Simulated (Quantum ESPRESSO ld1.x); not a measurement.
Question: These are the eigenvalues of the occupied orbitals of an atom or ion with whole-number occupations (hartree). Calculated with ld1.x of Quantum ESPRESSO 7.5: Dirac Kohn-Sham, PBE, spin-unpolarised, spherical densities, point nucleus.

1s1/2: -5182.4443
2s1/2: -1151.9103
2p1/2: -1120.6982
2p3/2: -925.2039
3s1/2: -428.6047
3p1/2: -415.5821
3p3/2: -366.2266
3d3/2: -348.0902
3d5/2: -338.1232

Which element is it, and in what charge state? The configuration may be excited. Open shells, if any, are shared by 2j + 1.

Answer: Z = 98, californium, charge +73: Cf73+ in [Ar] 3d7. The list shows which subshells hold electrons but not how many an open one holds; the 1s level, -5182.4 hartree, gives Z - s = 101.8 by -(Z - s)^2/2, which with screening and relativity narrows Z to a few neighbours, and the depths of the outer levels then fix element, charge and occupations together.

The calculation behind this took 1.2 s on one thread (processor not recorded).
